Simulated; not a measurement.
Reaction (ligand exchange at the Si–N bond): `CN([SiH2]F)[SiH](O)O` + `O[SiH](F)S` → `O[SiH](O)S[SiH](O)F` + `CN[SiH2]F`

Computed with an electronic-structure code on PBE0-D4/def2-TZVP structures; ΔE is electronic, products minus reactants. CBS: MP2 limit from def2 TZ/QZ plus the TZ coupled-cluster correction, frozen cores. One conformer a species, not always the lowest.

`CN([SiH2]F)[SiH](O)O`:

```xyz
15

C    -1.808    0.137    0.223
N    -0.361   -0.076    0.176
Si    0.449   -0.942    1.405
F     1.116   -2.279    0.803
Si    0.493    0.507   -1.208
O     2.002   -0.127   -1.130
O     0.636    2.130   -1.282
H    -2.265   -0.075   -0.748
H    -2.274   -0.524    0.958
H    -2.057    1.168    0.493
H    -0.550   -1.351    2.420
H     1.582   -0.199    1.999
H    -0.271    0.149   -2.421
H     2.093   -1.078   -1.037
H     1.216    2.559   -0.650
```

`O[SiH](F)S`:

Z-matrix (Å, degrees):
```
Si
F 1 1.594
S 1 2.124 2 107.3
O 1 1.624 2 112.2 3 -119.5
H 1 1.470 2 107.1 3 123.8
H 3 1.344 1 93.3 2 34.3
H 4 0.959 1 118.6 2 71.2
```

`O[SiH](O)S[SiH](O)F`:

```xyz
12

O     1.677    2.119   -0.735
Si    0.800    1.003    0.069
O     1.727   -0.345    0.258
S    -0.948    0.600   -1.087
Si   -1.728   -1.015    0.078
O    -0.574   -2.049    0.543
F    -2.458   -0.405    1.354
H     1.225    2.741   -1.307
H     0.455    1.401    1.445
H     2.241   -0.619   -0.506
H    -2.747   -1.715   -0.719
H     0.331   -1.715    0.609
```

`CN[SiH2]F`:

Z-matrix (Å, degrees):
```
C
N 1 1.449
H 1 1.096 2 112.9
H 1 1.094 2 111.2 3 122.0
H 1 1.092 2 109.4 3 -119.7
Si 2 1.693 1 125.5 3 98.3
H 2 1.007 1 113.9 3 -65.7
F 6 1.606 2 114.8 1 -76.1
H 6 1.481 2 108.5 1 41.1
H 6 1.480 2 108.0 1 165.7
```

```csv
species,MP2/def2-TZVPP energy (Eh)
`CN([SiH2]F)[SiH](O)O`,-925.77596
`O[SiH](F)S`,-863.56436
`O[SiH](O)S[SiH](O)F`,-1304.20882
`CN[SiH2]F`,-485.13413
```

(1) Work out ΔE.

Largest T1 diagnostic among the species: 0.012.

Results:

(1) ΔE = (-1304.20882) + (-485.13413) − (-925.77596) − (-863.56436) = -0.00263 Eh = -6.9 kJ/mol. CCSD(T)/CBS gives -7.1 kJ/mol.

In def2-TZVPP, CCSD(T) changes the Hartree–Fock value by −3.4 kJ/mol (the triples alone add −2.0 kJ/mol) and MP2 changes it by −7.5 kJ/mol. From PBE to PBE0 (25 % exact exchange), in def2-TZVPP and without D4, ΔE moves by +3.5 kJ/mol.

Wall-clock times of runs on species here (7 to 15 atoms): PBE0-D4/def2-TZVPP single point (4 runs), 2.8 to 15 s each on 2 threads, plus one NVIDIA H100 GPU for 2 of the runs; CCSD(T)/def2-TZVPP single point (4 runs), 7 to 61 s each on 2 threads, plus one NVIDIA H100 GPU for 3 of the runs; PBE0-D4/def2-TZVP relaxation (4 runs), 28 to 45 s each on 2 threads, plus one NVIDIA H100 GPU for 2 of the runs; PBE0-D4/def2-TZVP vibrational analysis (2 runs), 82 s to 3.2 min each on 2 threads. They ran on AMD EPYC 7R13 or Arm Neoverse V2. The hosts and some GPUs were shared, and the program was a development build.
